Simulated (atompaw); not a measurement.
**Plane-wave convergence, PAW (atompaw) potential for Si**

Si (Z = 14), PAW, made with atompaw 4.2.0.5 (PBE, non-relativistic). Core [Ne], reference 3s2 3p2. Waves: 3s (bound): rc 2.40 bohr; 3s channel at 1.5 Ry: rc 2.40 bohr; 3p (bound): rc 2.30 bohr; 3p channel at 4.75 Ry: rc 2.40 bohr; 3d channel at 0.25 Ry: rc 2.40 bohr; 3d channel at 1.35 Ry: rc 2.40 bohr. Local part: bessel scheme, radius 2.00 bohr. Core correction: smooth core density matched at 1.96 bohr. Augmentation charge: besselshape compensation charge, radius 1.90 bohr; PAW radius 2.40 bohr; waves and projectors: custom rrkj vanderbiltortho.

The pseudo-atom Hamiltonian at the reference potential is diagonalised in spherical Bessel functions j_l(qr) that vanish at 20 bohr, with q² up to the cutoff. All-electron valence levels (Ry): 3s -0.7915, 3p -0.3006.

Question: How do the lowest levels (Ry) of each channel move with the cutoff, and are there ghosts?

Answer:

| cutoff (Ry) | s #1 | s #2 | p #1 | d #1 | f #1 | Σ f·Δε (mRy) |
| --- | --- | --- | --- | --- | --- | --- |
| 8 | -0.7913 | -0.0271 | -0.2968 | 0.0549 | 0.1093 | 8.0 |
| 10 | -0.7914 | -0.0271 | -0.2994 | 0.0547 | 0.1093 | 2.6 |
| 12 | -0.7915 | -0.0271 | -0.3003 | 0.0547 | 0.1093 | 0.7 |
| 15 | -0.7915 | -0.0271 | -0.3006 | 0.0546 | 0.1093 | 0.1 |
| 18 | -0.7915 | -0.0271 | -0.3006 | 0.0546 | 0.1093 | 0.1 |
| 400 | -0.7915 | -0.0271 | -0.3007 | 0.0546 | 0.1093 | 0.0 |

Result: no extra level below or beside the all-electron valence levels (s, p, d, f tested); 10 mRy is reached at 8 Ry and 1 mRy at 12 Ry.

Run time: the atompaw run behind this took 0.31 s of wall time on one thread (processor not recorded).
